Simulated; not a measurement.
Co4+, 23 electrons, occupied as [Ne] 3s2 3p4 3d5 4d2 (not the ground configuration). Method: non-relativistic Kohn-Sham, BLYP, spin-polarised, spherical densities, point nucleus; open shells are filled with parallel spins first; computed with a radial shooting solver on a logarithmic mesh with Libxc functionals.

Local quantities along the radius. ELF = 1/(1 + alpha^2) is the electron localisation function; alpha = (tau - tau_W)/tau_unif compares the Pauli kinetic energy density with that of the uniform gas (summed over spins).

r (bohr)	ELF	alpha
0.002775	1.000	0.01528
0.003613	1.000	0.01624
0.004705	1.000	0.01758
0.006127	1.000	0.01951
0.007978	1.000	0.02234
0.01039	0.999	0.02667
0.01363	0.999	0.03388
0.01775	0.998	0.04594
0.02312	0.995	0.06827
0.0301	0.987	0.1138
0.0392	0.955	0.2170
0.05104	0.820	0.4685
0.06646	0.489	1.022
0.08724	0.278	1.613
0.1136	0.382	1.272
0.1479	0.672	0.6989
0.1926	0.814	0.4780
0.2508	0.755	0.5698
0.3266	0.387	1.260
0.4252	0.250	1.733
0.5582	0.604	0.8102
0.7268	0.784	0.5242
0.9464	0.717	0.6277
1.232	0.331	1.421
1.605	0.060	3.946
2.089	0.126	2.633
2.721	0.187	2.082
3.571	0.090	3.187
4.65	0.013	8.808
6.055	0.000	49.06

On this mesh the ELF has minima near r = 0.087, 0.37, 1.6 bohr, which separate the shells, and maxima near 0.19 (0.81), 0.73 (0.78), 2.7 (0.19).

The run behind this needed 0.12 s of wall time on one thread of Intel Xeon Platinum 8375C. The host was shared, so the time is rough.
